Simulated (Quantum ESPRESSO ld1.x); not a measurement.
Results of a calculation; reference values are marked as such.
All-electron atom: Md19+ in [Hg] 5f2. Code: ld1.x of Quantum ESPRESSO 7.5. Model: Dirac Kohn-Sham, relativistic LDA (MacDonald-Vosko exchange, VWN5 correlation), spin-unpolarised, spherical densities, point nucleus; open shells fill j = l - 1/2 first.

Unscreened Slater integrals over Kohn-Sham orbitals (cm^-1). Large and small components are both included. Empty in this configuration: 5f7/2.

\begin{tabular}{lr}
integral & value \\ \hline
F0(5f5/2,5f5/2) & 253040 \\
F2(5f5/2,5f5/2) & 131820 \\
F4(5f5/2,5f5/2) & 89307 \\
F0(5f5/2,6s1/2) & 213690 \\
G3(5f5/2,6s1/2) & 51593 \\
F0(5f5/2,5d5/2) & 266800 \\
F2(5f5/2,5d5/2) & 138440 \\
F4(5f5/2,5d5/2) & 93863 \\
G1(5f5/2,5d5/2) & 171870 \\
G3(5f5/2,5d5/2) & 109490 \\
G5(5f5/2,5d5/2) & 79531 \\
F0(5f5/2,5d3/2) & 270190 \\
F2(5f5/2,5d3/2) & 139050 \\
G1(5f5/2,5d3/2) & 172220 \\
G3(5f5/2,5d3/2) & 109300 \\
F0(5f5/2,5f7/2) & 251460 \\
F2(5f5/2,5f7/2) & 131050 \\
F4(5f5/2,5f7/2) & 88796 \\
G2(5f5/2,5f7/2) & 130740 \\
G4(5f5/2,5f7/2) & 88617 \\
G6(5f5/2,5f7/2) & 66469 \\
F0(6s1/2,6s1/2) & 193120 \\
F0(6s1/2,5d5/2) & 220740 \\
G2(6s1/2,5d5/2) & 40557 \\
F0(6s1/2,5d3/2) & 222360 \\
G2(6s1/2,5d3/2) & 36569 \\
F0(6s1/2,5f7/2) & 212890 \\
G3(6s1/2,5f7/2) & 53011 \\
F0(5d5/2,5d5/2) & 283780 \\
F2(5d5/2,5d5/2) & 150630 \\
F4(5d5/2,5d5/2) & 103740 \\
F0(5d5/2,5d3/2) & 287990 \\
F2(5d5/2,5d3/2) & 152520 \\
G2(5d5/2,5d3/2) & 151810 \\
G4(5d5/2,5d3/2) & 104580 \\
F0(5d5/2,5f7/2) & 264900 \\
F2(5d5/2,5f7/2) & 137150 \\
F4(5d5/2,5f7/2) & 92880 \\
G1(5d5/2,5f7/2) & 170240 \\
G3(5d5/2,5f7/2) & 108340 \\
G5(5d5/2,5f7/2) & 78678 \\
F0(5d3/2,5d3/2) & 292500 \\
F2(5d3/2,5d3/2) & 154950 \\
F0(5d3/2,5f7/2) & 268180 \\
F2(5d3/2,5f7/2) & 137590 \\
G3(5d3/2,5f7/2) & 107530 \\
G5(5d3/2,5f7/2) & 78024 \\
F0(5f7/2,5f7/2) & 249920 \\
F2(5f7/2,5f7/2) & 130350 \\
F4(5f7/2,5f7/2) & 88355 \\
F6(5f7/2,5f7/2) & 66279 \\
\end{tabular}

Timing: the calculation behind this needed 0.88 s of wall time on one thread of Intel Xeon at 2.6 GHz. The host was shared, so the time is rough.
